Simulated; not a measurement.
Reactions of AlBH$_{5}$NO, SMILES `OB[NH][AlH2]`.

Gas-phase electronic energies from the program, PBE0-D4/def2-TZVP geometries. CCSD(T)/CBS adds triple-zeta CCSD(T) − MP2 to the extrapolated MP2 energy (def2 sets, frozen cores). This one scheme is used for every species. Functionals use def2-TZVPP. For Br, Ge outer-core shells are correlated without core-valence functions, which leaves a few kJ/mol of doubt a bond. Scalar relativity is left out up to krypton. One conformer a species, not always the lowest. Close contacts that the SMILES don't draw, and that count in the energies: S···B 2.14 Å in `BCSBO`.

| reaction | PBE0-D4 (kcal/mol) | HF/CBS(def2) (kcal/mol) | CCSD(T)/CBS(def2) (kcal/mol) |
| --- | --- | --- | --- |
| `OB[NH][AlH2]` + `[AlH2][SiH3]` → `OB[SiH2][AlH2]` + `[NH2][AlH2]` | 27.0 | 32.2 | 28.3 |
| `OB[NH][AlH2]` + `BCS` → `BCSBO` + `[NH2][AlH2]` | -2.7 | 11.1 | -0.7 |
| `OB[NH][AlH2]` + `N[SiH3]` → `[AlH2][NH][SiH3]` + `NBO` | -5.7 | -5.8 | -5.5 |
| `OB[NH][AlH2]` + `CC(O)O` → `CC(O)[O][AlH2]` + `NBO` | -11.3 | -12.8 | -11.4 |
| `OB[NH][AlH2]` + HBr → `[AlH2][Br]` + `NBO` | -20.6 | -22.7 | -19.7 |
| `OB[NH][AlH2]` + `O[SiH2][SiH3]` → `OBO[SiH2][SiH3]` + `[NH2][AlH2]` | -8.6 | -11.2 | -9.3 |
| `OB[NH][AlH2]` + `OCS` → `OBSCO` + `[NH2][AlH2]` | 3.3 | 7.3 | 4.2 |
| `OB[NH][AlH2]` + `O[SiH2]S` → `[AlH2][O][SiH2]S` + `NBO` | -17.7 | -21.8 | -18.4 |
| `OB[NH][AlH2]` + `[F][GeH3]` → `[F][GeH2][AlH2]` + `NBO` | 13.0 | 17.1 | 15.8 |

Largest T1 diagnostic: 0.015, for `OB[SiH2][AlH2]`.

Wall times of runs on species here (2 to 12 atoms): PBE0-D4/def2-TZVPP single point (21 runs), 0.5 to 4.7 s each; PBE0-D4/def2-TZVP vibrational analysis (19 runs), 3.5 s to 3.6 min each. They ran on 2 to 4 threads of various AMD EPYC, Arm Neoverse and Intel Xeon processors (where recorded). Some hosts were shared, and the program was a development build.
